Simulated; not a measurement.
Og I, 118 electrons, occupied as [Rn] 5f14 6d9 7s2 7p6 7d1 (a chosen configuration; the ground configuration is not known).

All-electron calculation, Dirac Kohn-Sham, PBEsol, spin-unpolarised, spherical densities, finite nucleus; open shells fill j = l - 1/2 first; Fermi nuclear charge, rms radius 6.14 fm (estimated from 0.836 A^(1/3) + 0.57 fm). Program: a radial shooting solver on a logarithmic mesh with Libxc functionals.

Energy parts (eV):
part                       energy
total                 -1491961.48
kinetic                2279738.77
electron-nucleus      -4269273.00
Hartree                 518593.07
exchange-correlation    -21020.32

Orbitals (lengths in bohr, moments of r in powers of bohr; r(max) is where P^2 peaks):
1s1/2: occ. 2; eigenvalue (eV) -221493.7; <r^4> 4.399e-08; <r> 0.008829; r(max) 0.004510; small-component weight 2.36e-01
2s1/2: occ. 2; eigenvalue (eV) -46267.03; <r^4> 5.041e-06; <r> 0.03614; r(max) 0.03107; small-component weight 5.92e-02
2p1/2: occ. 2; eigenvalue (eV) -45387.75; <r^4> 2.488e-06; <r> 0.02738; r(max) 0.01922; small-component weight 6.05e-02
2p3/2: occ. 4; eigenvalue (eV) -30621.42; <r^4> 9.225e-06; <r> 0.04195; r(max) 0.03246; small-component weight 4.34e-02
3s1/2: occ. 2; eigenvalue (eV) -12570.79; <r^4> 0.0001851; <r> 0.09680; r(max) 0.09049; small-component weight 2.09e-02
3p1/2: occ. 2; eigenvalue (eV) -12078.94; <r^4> 0.0001449; <r> 0.08868; r(max) 0.08145; small-component weight 2.11e-02
3p3/2: occ. 4; eigenvalue (eV) -8474.872; <r^4> 0.0003708; <r> 0.1147; r(max) 0.1069; small-component weight 1.60e-02
3d3/2: occ. 4; eigenvalue (eV) -7642.601; <r^4> 0.0002201; <r> 0.09741; r(max) 0.08035; small-component weight 1.60e-02
3d5/2: occ. 6; eigenvalue (eV) -7073.011; <r^4> 0.0002754; <r> 0.1042; r(max) 0.08634; small-component weight 1.50e-02
4s1/2: occ. 2; eigenvalue (eV) -3705.994; <r^4> 0.003457; <r> 0.2079; r(max) 0.2010; small-component weight 8.25e-03
4p1/2: occ. 2; eigenvalue (eV) -3450.709; <r^4> 0.003248; <r> 0.2025; r(max) 0.1945; small-component weight 8.24e-03
4p3/2: occ. 4; eigenvalue (eV) -2405.293; <r^4> 0.007209; <r> 0.2492; r(max) 0.2405; small-component weight 6.28e-03
4d3/2: occ. 4; eigenvalue (eV) -1995.307; <r^4> 0.006684; <r> 0.2400; r(max) 0.2265; small-component weight 6.04e-03
4d5/2: occ. 6; eigenvalue (eV) -1837.530; <r^4> 0.008004; <r> 0.2519; r(max) 0.2378; small-component weight 5.66e-03
4f5/2: occ. 6; eigenvalue (eV) -1301.863; <r^4> 0.006264; <r> 0.2306; r(max) 0.1928; small-component weight 5.30e-03
4f7/2: occ. 8; eigenvalue (eV) -1254.637; <r^4> 0.006807; <r> 0.2361; r(max) 0.1975; small-component weight 5.15e-03
5s1/2: occ. 2; eigenvalue (eV) -1030.331; <r^4> 0.04804; <r> 0.4077; r(max) 0.3979; small-component weight 3.24e-03
5p1/2: occ. 2; eigenvalue (eV) -910.6281; <r^4> 0.05085; <r> 0.4111; r(max) 0.3988; small-component weight 3.14e-03
5p3/2: occ. 4; eigenvalue (eV) -598.9419; <r^4> 0.1101; <r> 0.4999; r(max) 0.4832; small-component weight 2.33e-03
5d3/2: occ. 4; eigenvalue (eV) -421.3356; <r^4> 0.1379; <r> 0.5220; r(max) 0.4949; small-component weight 2.08e-03
5d5/2: occ. 6; eigenvalue (eV) -379.1686; <r^4> 0.1655; <r> 0.5468; r(max) 0.5173; small-component weight 1.93e-03
6s1/2: occ. 2; eigenvalue (eV) -226.9386; <r^4> 0.7177; <r> 0.8052; r(max) 0.7703; small-component weight 1.06e-03
6p1/2: occ. 2; eigenvalue (eV) -179.7286; <r^4> 0.8835; <r> 0.8436; r(max) 0.7979; small-component weight 9.69e-04
5f5/2: occ. 6; eigenvalue (eV) -165.9068; <r^4> 0.2838; <r> 0.6058; r(max) 0.5416; small-component weight 1.51e-03
5f7/2: occ. 8; eigenvalue (eV) -156.0978; <r^4> 0.3112; <r> 0.6198; r(max) 0.5531; small-component weight 1.45e-03
6p3/2: occ. 4; eigenvalue (eV) -104.7421; <r^4> 2.139; <r> 1.051; r(max) 0.9813; small-component weight 6.49e-04
6d3/2: occ. 4; eigenvalue (eV) -46.7511; <r^4> 4.616; <r> 1.246; r(max) 1.112; small-component weight 4.60e-04
6d5/2: occ. 5; eigenvalue (eV) -39.5426; <r^4> 5.917; <r> 1.322; r(max) 1.173; small-component weight 4.10e-04
7s1/2: occ. 2; eigenvalue (eV) -32.9486; <r^4> 17.34; <r> 1.765; r(max) 1.608; small-component weight 2.40e-04
7p1/2: occ. 2; eigenvalue (eV) -19.9489; <r^4> 30.44; <r> 2.004; r(max) 1.773; small-component weight 1.84e-04
7p3/2: occ. 4; eigenvalue (eV) -9.2535; <r^4> 108.2; <r> 2.716; r(max) 2.335; small-component weight 9.65e-05
7d3/2: occ. 1; eigenvalue (eV) -0.6199; <r^4> 7423; <r> 6.831; r(max) 4.234; small-component weight 1.45e-05
7d5/2: occ. 0; eigenvalue (eV) -0.4828; <r^4> 12500; <r> 7.911; r(max) 5.232; small-component weight 9.91e-06

The highest occupied level is 7d3/2 at -0.620 eV. The electron density at the nucleus is 6.093e+07 e/bohr^3. Summed over all electrons, <r^2> = 146.2 bohr^2, which gives a Langevin (diamagnetic) susceptibility term of -116 x 10^-6 cm^3/mol. The density falls to 0.001 e/bohr^3 at r = 4.89 bohr.

Timing: the run behind this took 0.31 s on one thread (processor not recorded).
